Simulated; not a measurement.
Pu2+, 92 electrons, occupied as [Rn] 5f5 6d1 (not the ground configuration). Method: non-relativistic Kohn-Sham, PBE, spin-polarised, spherical densities, point nucleus; open shells are filled with parallel spins first (spin-orbit coupling, left out, can overturn this in heavy ions); relativity is left out, which matters for an element this heavy; computed with a radial shooting solver on a logarithmic mesh with Libxc functionals.

Unscreened Slater integrals over Kohn-Sham orbitals (eV). They are taken over the spin-up orbitals.

| integral | value |
|---|---|
| F0(6d,6d) | 9.6656 |
| F2(6d,6d) | 5.1591 |
| F4(6d,6d) | 3.4469 |
| F0(6d,5f) | 11.942 |
| F2(6d,5f) | 3.8495 |
| F4(6d,5f) | 2.0176 |
| G1(6d,5f) | 1.9486 |
| G3(6d,5f) | 1.5346 |
| G5(6d,5f) | 1.1772 |
| F0(6d,6p) | 11.051 |
| F2(6d,6p) | 5.4809 |
| G1(6d,6p) | 6.3289 |
| G3(6d,6p) | 3.9630 |
| F0(6d,6s) | 11.382 |
| G2(6d,6s) | 4.1951 |
| F0(5f,5f) | 20.811 |
| F2(5f,5f) | 10.407 |
| F4(5f,5f) | 6.8068 |
| F6(5f,5f) | 5.0005 |
| F0(5f,6p) | 15.579 |
| F2(5f,6p) | 6.5604 |
| G2(5f,6p) | 3.8547 |
| G4(5f,6p) | 2.9202 |
| F0(5f,6s) | 16.883 |
| G3(5f,6s) | 4.1712 |
| F0(6p,6p) | 13.513 |
| F2(6p,6p) | 7.4180 |
| F0(6p,6s) | 14.222 |
| G1(6p,6s) | 9.7856 |
| F0(6s,6s) | 15.093 |

Derived for the open shells (J is the average intra-shell exchange parameter used in DFT+U). 5f: F4/F2 = 0.654, F6/F2 = 0.480, J = (286 F2 + 195 F4 + 250 F6)/6435 = 0.8631 eV. 6d: Racah B = F2/49 - 5 F4/441 = 0.06621 eV, C = 35 F4/441 = 0.2736 eV, C/B = 4.13, F4/F2 = 0.668, J = (F2 + F4)/14 = 0.6147 eV.

Time and hardware: the run behind this took 0.26 s of wall time on one thread (processor not recorded).
